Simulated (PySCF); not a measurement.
**Zn2SiH4O5**

Zn2SiH4O5 is a silylene (divalent Si6, bonded to 2 O), neutral, singlet. The structure, one conformer, was relaxed in the gas phase by PBE0-D3(BJ)/def2-SVP. No frequency run checks that it is a minimum.

SMILES: O[Si][O][Zn-]1[OH+][Zn-]([OH])[OH+]1

Coordinates in Å:
```
O1      1.297   -2.164   -2.853
Zn2     0.748   -1.183   -1.451
O3      0.841    0.676   -0.950
Zn4     0.061    0.527    0.813
O5      0.389    1.347    2.509
Si6    -0.945    2.203    2.797
O7     -1.683    1.698    1.273
O8     -0.162   -1.318    0.256
H9      1.064   -3.094   -2.770
H10     1.288    1.402   -1.386
H11    -2.558    1.972    0.975
H12    -0.300   -2.093    0.803
```

Shieldings: GIAO PBE0/pcSseg-1. Shifts are against computed references at the same level: H TMS (σ 31.27 ppm), Si TMS (σ 352.0 ppm). Core levels by delta-SCF with SCAN, pcX-2 on the ionised atom and pcseg-1 elsewhere, spin-free X2C (2p3/2 is the spin-free 2p value less a third of a first-order spin-orbit splitting); from the vacuum level, for chosen atoms.

Question: Give the NMR and core-level values of the distinct atoms.

Answer: 
| atoms | bonded to | σ (ppm) | δ (ppm) | core level (eV) |
| --- | --- | --- | --- | --- |
| O1 | 1 Zn + 1 H | 378.8 | - | 1s 536.84 |
| Zn2 | 3 O | 1607.6 | - | - |
| O3 | 2 Zn + 1 H | 366.2 | - | 1s 538.07 |
| Zn4 | 3 O | 1677.6 | - | - |
| O5 | 1 Si + 1 Zn | 46.5 | - | 1s 536.47 |
| Si6 | 2 O | 254.5 | 97.5 | 2p3/2 107.46 |
| O7 | 1 Si + 1 H | 162.8 | - | - |
| O8 | 2 Zn + 1 H | 363.0 | - | 1s 538.04 |
| H9 | 1 O | 32.01 | -0.75 | - |
| H10 | 1 O | 30.64 | 0.63 | - |
| H11 | 1 O | 26.51 | 4.76 | - |
| H12 | 1 O | 30.86 | 0.41 | - |

Values are those of this one static structure; atoms that internal rotation interchanges would show their mean in an NMR spectrum.

Question: Which of O1, O3, O5, O8 holds its core electrons tightest, and by how much against the loosest?

Answer: O3 (bonded to 2 Zn + 1 H), by 1.60 eV over O5 (bonded to 1 Si + 1 Zn).

Question: By CAM-B3LYP/def2-SVPD (TDDFT singlets, Tamm-Dancoff triplets, ionisation by delta-SCF), where does absorption start, and what does vertical ionisation take?

Answer: The lowest singlet lies at 5.19 eV (f 0.109), the strongest of the first 6 at 6.10 eV (f 0.201), the lowest triplet at 3.24 eV; vertical ionisation takes 9.47 eV.

Time and hardware: 3 timed runs behind this (inputs of 12 atoms) took 63 s to 8.2 min of wall time each, on one thread of Arm Neoverse V1. Of these: PBE0/pcSseg-1 NMR shielding, 63 s; TDDFT CAM-B3LYP/def2-SVPD, 8.2 min. Each time covers all that its run computed. The hosts were shared, so the times are rough.
